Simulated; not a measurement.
Correlation energies from several functionals, in hartree. Species: F2+ [He] 2s2 2p3; Ca13+ [He] 2s2 2p3; Be3+ 1s1; Po+ [Hg] 6p3; Cr+ [Ar] 3d5. All-electron calculation, non-relativistic Kohn-Sham, r2SCAN, spin-polarised, spherical densities, point nucleus; meta-GGA in the generalised Kohn-Sham scheme. Program: a radial shooting solver on a logarithmic mesh with Libxc functionals. Every spin shell is full or empty, so the densities are truly spherical. Functionals are evaluated on that one density, not self-consistently.

functional       F2+     Ca13+        Be3+      Po+       Cr+
PW92        -0.48664  -0.65630   -0.037748  -8.6982   -1.9225
VWN5        -0.48946  -0.65947   -0.037680  -8.7337   -1.9322
PZ          -0.47847  -0.64438   -0.037908  -8.7045   -1.9121
Chachiyo    -0.47062  -0.63646   -0.037349  -8.6036   -1.8854
PBEsol      -0.23497  -0.26819  -0.0087007  -5.7411   -1.1285
LYP         -0.21790  -0.26437           0  -4.5045   -1.0077
P86         -0.21465  -0.29955   0.0047164  -5.7666   -1.1076
PW91        -0.21830  -0.26253  -0.0080825  -5.5055   -1.0691
AM05        -0.43501  -0.58842   -0.032962  -8.2059   -1.7627
TPSS        -0.20003  -0.22401           0  -5.1281  -0.98223
revTPSS     -0.20733  -0.22926           0  -5.1708   -1.0000
SCAN        -0.19571  -0.22442           0  -5.1560  -0.97986
B95         -0.22214  -0.30704           0  -6.3708   -1.1519

Time and hardware: 5 timed runs behind this needed 0.09 to 0.42 s of wall time each (median 0.15 s), on one thread (processor not recorded).
